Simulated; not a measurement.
One change: `F/C=C(\[SiH3])S` becomes `F/C=C(\[SiH3])CF`.

PBE0-D4/def2-TZVP geometries, multiplicity 1. Each molecule was computed in one conformer, which needn't be the lowest.

| property | `F/C=C(\[SiH3])S` |
| --- | --- |
| HOMO–LUMO gap (ωB97M-V/def2-TZVPP) / eV | 10.16 |
| HOMO energy (B3LYP/def2-TZVPP) / eV | -6.36 |
| LUMO energy (PBE/def2-TZVPP) / eV | -1.48 |
| HOMO energy (PBE/def2-TZVPP) / eV | -5.44 |
| LUMO energy (PBE0/def2-TZVPP) / eV | -0.59 |
| HOMO energy (PBE0/def2-TZVPP) / eV | -6.57 |

Problem. Give the same properties after the change, and the shifts. (Best estimate.)

Solution. The program gave:
| property | `F/C=C(\[SiH3])CF` | shift |
| --- | --- | --- |
| HOMO–LUMO gap (ωB97M-V/def2-TZVPP) / eV | 11.47 | 1.31 |
| HOMO energy (B3LYP/def2-TZVPP) / eV | -7.42 | -1.06 |
| LUMO energy (PBE/def2-TZVPP) / eV | -1.39 | 0.09 |
| HOMO energy (PBE/def2-TZVPP) / eV | -6.40 | -0.96 |
| LUMO energy (PBE0/def2-TZVPP) / eV | -0.44 | 0.15 |
| HOMO energy (PBE0/def2-TZVPP) / eV | -7.63 | -1.06 |

With PBE0 the HOMO falls by 1.06 eV and the LUMO rises by 0.15 eV, so the gap widens by about 1.21 eV. PBE moves the HOMO by -0.96 eV and ωB97M-V by -1.16 eV.

B3LYP here is the variant with VWN-RPA as its local correlation; programs differ in this.

Positive LUMOs are unbound, so they and the gaps depend on the basis.

Wall-clock times of runs on species here (10 to 12 atoms): PBE0-D4/def2-TZVPP single point (2 runs), 2.6 to 3.7 s each; wB97M-V/def2-TZVPP single point (2 runs), 9 to 15 s each; PBE0-D4/def2-TZVP relaxation (2 runs), 21 to 33 s each. They ran on 4 threads of Arm Neoverse V1 or Arm Neoverse V2. The hosts were shared, so the times are rough. The program was a development build.
